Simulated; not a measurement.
Numerical settings for neutral oganesson, [Rn] 5f14 6d10 7s2 7p6. Method: Dirac Kohn-Sham, PBE, spin-unpolarised, spherical densities, finite nucleus; Fermi nuclear charge, rms radius 6.14 fm (estimated from 0.836 A^(1/3) + 0.57 fm); computed with a radial shooting solver on a logarithmic mesh with Libxc functionals. The defaults (mesh step 0.008 in ln r, mesh end at 40 bohr or more with all orbitals vanishing there, Anderson mixing 0.5 over 9 steps, residual threshold near 1e-9 with the energy settled to 1e-9 hartree or 1e-11 of itself, here a cap of 99 iterations) give E = -54842.363 hartree and 7p3/2 at -5.494 eV in 14 iterations. Times are rough (one thread of a shared host). Changes against that run (0 stands for a change within the tolerance of the run):

\begin{tabular}{lrrrrr}
setting & iterations & converged & E (mhartree) & e(7p3/2) (meV) & CPU (s) \\ \hline
mesh step in ln r 0.003 & 14 & yes & 0 & 0 & 0.49 \\
mesh step in ln r 0.05 & 14 & yes & +1.52 & -0.00876 & 0.04 \\
mesh step in ln r 0.012 & 14 & yes & 0 & 0 & 0.13 \\
mesh end (bohr) 400 & 14 & yes & 0 & 0 & 0.19 \\
mesh end (bohr) 3 & 14 & level above zero & +4.06e+03 & +3.14e+04 & 0.15 \\
residual threshold 0.001 & 8 & yes & 0 & +0.666 & 0.14 \\
residual threshold 1e-13 & 22 & yes & 0 & 0 & 0.24 \\
mixing 1.5 & 15 & yes & 0 & 0 & 0.21 \\
linear mixing, mixing 0.05 & 99 & no & +0.117 & -18.7 & 1.1 \\
linear mixing, mixing 0.8 & 78 & yes & 0 & 0 & 0.85 \\
mixing history 2 & 21 & yes & 0 & 0 & 0.24 \\
iteration cap 3 & 3 & no & +44.1 & -629 & 0.06 \\
\end{tabular}

Settled on a wrong energy, with an occupied level pushed above zero by the early mesh end: mesh end (bohr) 3 (+4.06 hartree). Apart from these: settings that end as converged yet miss the energy by more than 1 mhartree: mesh step in ln r 0.05 (+0.00152 hartree). A mesh that ends early acts as a hard wall.

Hardware used for the timed runs behind this: one thread of Arm Neoverse V2. The machines were shared with other jobs.
